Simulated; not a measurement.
Nb(NMe)Cl3 (CH3Cl3NNb) was relaxed with PBE-D4 (def2-SVP, def2-SVPD) in these states: charge -1 doublet, neutral singlet. The geometries follow in no particular order.

In the def2 sets Nb takes a core potential; there is no spin–orbit coupling.

A:

Cartesian coordinates in Å:
```
Nb 1.368 -0.607 -0.004
N -0.243 0.078 0.273
C -1.537 0.657 0.246
H -1.524 1.664 -0.232
H -2.254 0.027 -0.331
H -1.958 0.783 1.271
Cl 2.473 -1.268 2.038
Cl 2.532 0.930 -1.490
Cl 1.143 -2.265 -1.771
```

B:

```xyz
9

Nb    0.8516    1.2355    0.2619
N    -0.1236   -0.1800   -0.0378
C    -0.9174   -1.3323   -0.2820
H    -1.9999   -1.0763   -0.2674
H    -0.6792   -1.7726   -1.2754
H    -0.7349   -2.1089    0.4933
Cl    1.8361    0.8950    2.3246
Cl   -0.6152    3.0203    0.2491
Cl    2.3826    1.3194   -1.4663
```

Judge from the bond lengths which geometry belongs to which state (an estimate).

A is the charge -1 doublet (Nb1–Cl8 2.434 Å, Nb1–Cl9 2.434 Å, Nb1–Cl7 2.414 Å); B is the neutral singlet (Nb1–Cl8 2.310 Å, Nb1–Cl9 2.310 Å, Nb1–Cl7 2.311 Å).

At PBE-D4/def2-SVPD the highest occupied level of the relaxed charge -1 doublet lies above zero (up to 0.69 eV). By energy differences its removal costs 1.57 eV (each at its own geometry, to the charge 0 singlet, at PBE0-D4/def2-TZVPD). The restricted singlet is unstable towards broken spin symmetry in Hartree–Fock (as tested in another run); at PBE-D4/def2-SVP this wasn't settled.

Wall-clock times with 9 atoms in the input: PBE-D4/def2-SVP relaxation, 35 s; PBE-D4/def2-SVPD relaxation, 61 s. They ran on 4 threads of Arm Neoverse V1. Launch command: `dft run in.yaml --threads 4 --pin off --events-out ev --progress --plain --max-ram 4787MiB`. This isn't a like-for-like benchmark. The hosts were shared with other jobs. The program was a development build.
